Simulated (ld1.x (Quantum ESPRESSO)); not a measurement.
**PBEsol ultrasoft dataset for Zn, scalar-relativistic all-electron reference.**

The input file (ld1.x (Quantum ESPRESSO) 7.5):

```
&input
   title='Zn', zed=30., rel=1, dft='PBESOL', iswitch=3,
   config='[Ar] 3d10 4s2 4p0 4f-2',
   nld=4, rlderiv=2.65, eminld=-3.0, emaxld=5.0, deld=0.02
 /
 &inputp
   pseudotype=3, tm=.true., lloc=-1, rcloc=1.65,
   nlcc=.true., new_core_ps=.true.,
   which_augfun='PSQ', rmatch_augfun=0.70,
   file_pseudopw='Zn.UPF', file_wfcaegen='ae.wfc', file_wfcncgen='nc.wfc', file_beta='beta', file_chi='chi', file_wfcusgen='us.wfc'
 /
8
4S  1  0   2.00   0.00  1.95  2.20  0.0
4S  1  0   0.00   0.50  1.95  2.20  0.0
4P  2  1   0.00   0.00  2.00  2.45  0.0
4P  2  1   0.00   1.65  2.00  2.45  0.0
3D  3  2  10.00   0.00  0.85  1.00  0.0
3D  3  2   0.00   0.15  0.85  1.00  0.0
4F  4  3  -2.00  -0.05  1.95  2.10  0.0
4F  4  3  -2.00   1.20  1.95  2.10  0.0
 &test
   configts(1)='3d10 4s2 4p0'
 /
```

Command:

```bash
ld1.x < Zn.in > Zn.out
```

Resulting log (shortened: banner, matrices, multipoles, cross overlaps and the repeated all-electron block are left out):

```
[... start of the log left out ...]
     s(3D/3D) =  1.000000  <r> =   0.9119  <r2> =    1.1332  r(max) =   0.5620
     s(4S/4S) =  1.000000  <r> =   2.6422  <r2> =    8.2026  r(max) =   2.0882
     s(4P/4P) =  1.000000  <r> =   4.2950  <r2> =   22.8714  r(max) =   3.0383

     ------------------------ End of All-electron run ------------------------

     --------------------- Generating US pseudopotential ---------------------

      Generating local potential from pseudized AE potential:
      Matching radius rcloc =   1.6500

      Local pseudo, rcloc= 1.647 Estimated cut-off energy=     9.12 Ry

      Computing core charge for nlcc:

       r > 0.33 : true rho core
      Core charge pseudized with two Bessel functions
      Integrated core pseudo-charge :  14.16
      Wfc-us  4S rcutus= 2.223  Estimated cut-off energy=     9.14 Ry
      Wfc-us  4S rcutus= 2.223  Estimated cut-off energy=    11.08 Ry
      Wfc-us  4P rcutus= 2.457  Estimated cut-off energy=    12.08 Ry
      Wfc-us  4P rcutus= 2.457  Estimated cut-off energy=    16.36 Ry
      Wfc-us  3D rcutus= 0.999  Estimated cut-off energy=   115.04 Ry
      Wfc-us  3D rcutus= 0.999  Estimated cut-off energy=   119.97 Ry
      Wfc-us  4F rcutus= 2.114  Estimated cut-off energy=    30.72 Ry
      Wfc-us  4F rcutus= 2.114  Estimated cut-off energy=    31.57 Ry

     Q pseudized with Bessel functions
     Expected ecutrho=    1007.7265 due to l1=  3   l2=  3

 %%%%%%%%%%%%%%%%%%%%%%%%%%%%%%%%%%%%%%%%%%%%%%%%%%%%%%%%%%%%%%%%%%%%%%%%%%%%%%
     Error in routine chargeps (1):
     negative rho
 %%%%%%%%%%%%%%%%%%%%%%%%%%%%%%%%%%%%%%%%%%%%%%%%%%%%%%%%%%%%%%%%%%%%%%%%%%%%%%

     stopping ...
```

The run stopped because the spherical valence density built from the smooth waves and the augmentation charge turned negative at some radius.

The run took about 0.64 s on one core of a shared server CPU.
